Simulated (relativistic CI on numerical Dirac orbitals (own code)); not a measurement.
Radial Dirac CI calculation of Ts⁶⁶⁺.

Command:

```sh
python run_levels.py task.json out
```

Input:

```
atom Ts  Z=117  charge=66  electrons=51
nucleus A=294  rms_radius_fm=6.1289
hamiltonian dirac-coulomb  breit=on  qed=off  c_scale=1
orbitals kli  potential=per-configuration
slater_scale 1
correlation none
mixing on
grid step=0.0125 r_max=3
scf mixing=0.05 start=green max_iterations=150 tolerance=2e-08 node_fill=0.05
configurations
  [Kr] 4d10 4f5
  [Kr] 4d10 4f4 5s
  [Kr] 4d10 4f3 5s2
end
```

Output:

```
SCF 1: [Kr] 4d10 4f5
 iter      energy (Ha)   residual   last orbital (Ha)
    1    -49435.269244   1.05e+01   -279.51756
    2    -49500.593571   9.93e+00   -272.22363
    3    -50052.423722   5.55e-01   -165.81715
    4    -50055.023360   2.70e-01   -168.84972
    5    -50055.594107   5.67e-02   -165.27834
    6    -50055.608585   1.22e-02   -165.81794
    7    -50055.608159   6.52e-04   -165.70050
    8    -50055.608195   2.31e-04   -165.70006
    9    -50055.608207   4.01e-06   -165.70259
   10    -50055.608208   7.93e-06   -165.70262
   11    -50055.608208   1.11e-08   -165.70253
SCF 2: [Kr] 4d10 4f4 5s
 iter      energy (Ha)   residual   last orbital (Ha)
    1    -49426.066669   1.05e+01   -203.45585
    2    -49489.538136   9.91e+00   -199.50055
    3    -50026.339967   5.35e-01   -141.29770
    4    -50028.716044   2.45e-01   -142.97877
    5    -50029.110073   5.95e-02   -139.77088
    6    -50029.125605   1.01e-02   -140.09174
    7    -50029.125143   4.18e-04   -140.05028
    8    -50029.125132   2.21e-04   -140.04905
    9    -50029.125145   4.37e-06   -140.04994
   10    -50029.125145   7.30e-06   -140.04995
   11    -50029.125145   4.25e-09   -140.04992
SCF 3: [Kr] 4d10 4f3 5s2
 iter      energy (Ha)   residual   last orbital (Ha)
    1    -49415.637517   1.04e+01   -203.45585
    2    -49477.304992   9.87e+00   -199.53042
    3    -49999.493865   5.12e-01   -141.65676
    4    -50001.587735   2.31e-01   -143.31459
    5    -50001.891455   5.95e-02   -140.16284
    6    -50001.905990   8.34e-03   -140.47633
    7    -50001.905620   3.06e-04   -140.44224
    8    -50001.905595   1.90e-04   -140.44097
    9    -50001.905605   4.08e-06   -140.44177
   10    -50001.905605   5.61e-06   -140.44177
   11    -50001.905605   2.62e-09   -140.44174
orbital energies (Ha): 3d5/2 -386.4786  4s -254.2561  4p1/2 -245.4506  4p3/2 -204.8088  4d3/2 -191.0585  4d5/2 -184.4382  4f5/2 -167.8512  4f7/2 -165.7025
configuration averages (Ha): Dirac-Coulomb, Breit, QED
  4f5                         -50055.608208   92.718872    0.000000
  4f4 5s                      -50029.125145   92.837559    0.000000
  4f3 5s2                     -50001.905605   92.961087    0.000000
levels: no., configuration, term, J, E (cm-1), weight
   1 4f5                    4G*  5/2              0.0  0.33
   2 4f5                    4G*  7/2         391014.2  0.41
   3 4f5                    6H*  5/2         407267.6  0.29
   4 4f5                    4F*  3/2         416698.5  0.39
   5 4f5                    2L*  15/2        439363.8  0.31
   6 4f5                    4D*  1/2         441711.3  0.37
   7 4f5                    2H*  9/2         460351.9  0.27
   8 4f5                    2I*  11/2        473733.1  0.23
   9 4f5                    2K*  13/2        481258.2  0.25
  10 4f5                    2G*  7/2         511704.3  0.24
  11 4f5                    2H*  9/2         541216.5  0.21
  12 4f5                    2D*  5/2         560821.9  0.21
  13 4f5                    2H*  11/2        577855.3  0.25
  14 4f5                    4P*  3/2         586013.7  0.25
lowest total energy -49969.142383 Ha
end: converged
```

Against the reference input this run has: QED terms off, SCF mixing 0.05. The reference run ends at -49902.935988 Ha with Breit and QED terms.

Run time about 0.21 s of CPU on one thread of Neoverse-V2 (shared host).
